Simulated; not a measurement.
CH9ClSi2, singlet: at the start structure of a reaction step.

in.yaml

```yaml
crystal:
  periodic: [false, false, false]
  atoms:
    - {symbol: Si, position_ang: [-1.187400, 0.704585, 0.699524]}
    - {symbol: C, position_ang: [-0.105856, 2.139948, 0.232700]}
    - {symbol: H, position_ang: [-1.639093, -0.054447, -0.492105]}
    - {symbol: H, position_ang: [-0.506051, -0.214426, 1.643418]}
    - {symbol: Cl, position_ang: [-2.880008, 1.403598, 1.650112]}
    - {symbol: H, position_ang: [1.284703, -0.782730, -0.704857]}
    - {symbol: Si, position_ang: [1.191501, -2.261098, -0.827944]}
    - {symbol: H, position_ang: [0.795355, 1.783871, -0.273370]}
    - {symbol: H, position_ang: [-0.635401, 2.817418, -0.440206]}
    - {symbol: H, position_ang: [0.194513, 2.700083, 1.120490]}
    - {symbol: H, position_ang: [-0.062065, -2.728611, -0.186748]}
    - {symbol: H, position_ang: [1.188532, -2.629315, -2.265817]}
    - {symbol: H, position_ang: [2.361370, -2.878876, -0.155194]}
basis:
  gaussian: {orbitals: def2-TZVPP}
hamiltonian: {xc: pbe0, dispersion: d4}
output: {orbitals: {seedname: orbitals}}
```

Command:

```bash
dft run in.yaml --threads 8 --pin off --events-out ev --progress --plain --max-ram 19148MiB
```

The run's output:

```
Functional definition: PBE0
  name "PBE0"
  cite "Adamo & Barone, J. Chem. Phys. 110, 6158 (1999) doi:10.1063/1.478522"
  cite "Perdew, Burke & Ernzerhof, Phys. Rev. Lett. 77, 3865 (1996) doi:10.1103/PhysRevLett.77.3865"
  parent pbe
  parameter a = 0.25
  parameter kappa = 0.804
  parameter beta = 0.06672455060314922
  exchange = (1 - a)*pbe_x(kappa = kappa, mu = beta*pi^2/3) + a*exact_x
  correlation = pbe_c(beta = beta)
1618 factors; their error is unknown
mean field evaluation 1: about -29446.6093 eV, gradient 4.8e1 eV
mean field evaluation 2: about -29445.1134 eV, gradient 5.0e1 eV
mean field evaluation 4: about -29451.7690 eV, gradient 1.8e0 eV
mean field evaluation 8: about -29451.7724 eV, gradient 1.2e-1 eV
mean field evaluation 16: about -29451.8319 eV, gradient 1.1e-4 eV
mean field -29451.83188844 eV, -1082.3348587317 hartree, gradient 1.7e-5 eV, S^2 0.000000; 0 other end points of the search recorded, 0 dependent functions left out
reference -29451.83192752 eV, -1082.3348601678 hartree; 30, 30 occupied and 253, 253 virtual orbitals, 1618 factors
Total energy: -29452.04505597 eV, -1082.3426924936 hartree
```

Time: 2.3 s of wall clock on 8 CPU threads of an Intel Xeon Platinum 8488C; the host was shared. Peak host memory: 0.81 GiB.
